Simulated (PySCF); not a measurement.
Several molecules and their computed UV-vis stick spectra, shuffled. Computed with TDDFT CAM-B3LYP/def2-SVPD, vertical, gas phase, core orbitals frozen in the response in PySCF. Geometries: GFN2-xTB; one conformer of each isolated species. Triplets are in the Tamm–Dancoff approximation.

A. `O=C1CO[C@H](CO)[SiH2]1`
B. `C(=C/C(O)=O)/OC(=C)Cl`
C. `C1C[C@H]2C[C@@H](C1)C2`

Lowest singlet levels (six at most, fewer where fewer were computed) with oscillator strengths:

1. 159 nm (f 0.000); 154 nm (f 0.028); 150 nm (f 0.015); 148 nm (f 0.009); 147 nm (f 0.008); 144 nm (f 0.029); T1 7.61 eV
2. 387 nm (f 0.001); 215 nm (f 0.007); 205 nm (f 0.056); 194 nm (f 0.002); 186 nm (f 0.014); 179 nm (f 0.079); T1 2.61 eV
3. 248 nm (f 0.000); 235 nm (f 0.486); 202 nm (f 0.000); 185 nm (f 0.140); 182 nm (f 0.023); 180 nm (f 0.260); T1 3.47 eV

Question: Match each spectrum to its molecule.

Answer: 1 = C, 2 = A, 3 = B.
- A: S1 at 3.20 eV, HOMO→LUMO (92%); Löwdin shares by element: HOMO oxygen 48% or more, carbon 14% or more, silicon 13% (atoms not listed hold the other 25%); LUMO carbon 44% or more, oxygen 29% or more, silicon 12%; HOMO -8.23 and LUMO -0.53 eV.
- B: S1 at 5.00 eV, HOMO-1→LUMO (89%); Löwdin shares by element: HOMO carbon 56% or more, oxygen 16% or more (atoms not listed hold the other 28%); LUMO carbon 56% or more, oxygen 12% or more (atoms not listed hold the other 32%); HOMO -8.32 and LUMO -0.40 eV; point group Cs, 2 of its 6 listed states under f = 0.0005.
- C: S1 at 7.78 eV, HOMO→LUMO (94%); Löwdin shares by element: HOMO carbon 54% or more (atoms not listed hold the other 46%); LUMO carbon 31% or more (atoms not listed hold the other 69%); HOMO -9.23 and LUMO 1.37 eV; point group Cs, 1 of its 6 listed states under f = 0.0005.

Time and hardware: 3 timed runs behind this (TDDFT CAM-B3LYP/def2-SVPD; inputs of 14 to 19 atoms) took 62 s to 1.9 min of wall time each, on one thread of Arm Neoverse N1 or Arm Neoverse V2 (where recorded). Some hosts were shared with other jobs.
